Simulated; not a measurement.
`BOC(F)Br` and `F[CH]([GeH3])Br` differ in one atom or group.

PBE0-D4/def2-TZVP geometries, multiplicity 1. Each molecule was computed in one conformer, which needn't be the lowest.

Scalar relativity is left out up to krypton. Spin–orbit coupling is left out; it splits and shifts lone-pair levels of the heavy atoms by tenths of an eV.

```json
{"property": "HOMO energy (ωB97M-V/def2-TZVPP) / eV", "`BOC(F)Br`": "-10.90"}
{"property": "LUMO energy (PBE0/def2-TZVPP) / eV", "`BOC(F)Br`": "-1.34"}
{"property": "HOMO–LUMO gap (PBE/def2-TZVPP) / eV", "`BOC(F)Br`": "4.93"}
{"property": "LUMO energy (PBE/def2-TZVPP) / eV", "`BOC(F)Br`": "-2.36"}
{"property": "HOMO energy (PBE0/def2-TZVPP) / eV", "`BOC(F)Br`": "-8.61"}
{"property": "HOMO energy (B3LYP/def2-TZVPP) / eV", "`BOC(F)Br`": "-8.35"}
```

Problem. Give the same properties after the change, and the shifts. (An estimate is asked.)

Solution. The calculation gave: 
```csv
property,`F[CH]([GeH3])Br`,shift
HOMO energy (ωB97M-V/def2-TZVPP) / eV,-10.13,0.77
LUMO energy (PBE0/def2-TZVPP) / eV,-0.49,0.85
HOMO–LUMO gap (PBE/def2-TZVPP) / eV,5.18,0.25
LUMO energy (PBE/def2-TZVPP) / eV,-1.46,0.90
HOMO energy (PBE0/def2-TZVPP) / eV,-7.93,0.68
HOMO energy (B3LYP/def2-TZVPP) / eV,-7.70,0.65
```

With PBE0 the HOMO rises by 0.68 eV and the LUMO rises by 0.85 eV, so the gap widens by about 0.17 eV. PBE moves the HOMO by 0.65 eV and ωB97M-V by 0.77 eV.

Positive LUMOs are unbound, so they and the gaps depend on the basis.

B3LYP here is the variant with VWN-RPA as its local correlation; programs differ in this.

Wall-clock times of runs on species here (8 atoms): PBE0-D4/def2-TZVPP single point (2 runs), 2.1 to 3.2 s each; B97M-V/def2-TZVPP single point, 7 s; wB97M-V/def2-TZVPP single point (2 runs), 8 to 11 s each; PBE0-D4/def2-TZVP relaxation (2 runs), 28 to 29 s each; PBE0-D4/def2-TZVP vibrational analysis, 87 s. They ran on 4 threads of Arm Neoverse V2. The hosts were shared, and the program was a development build.
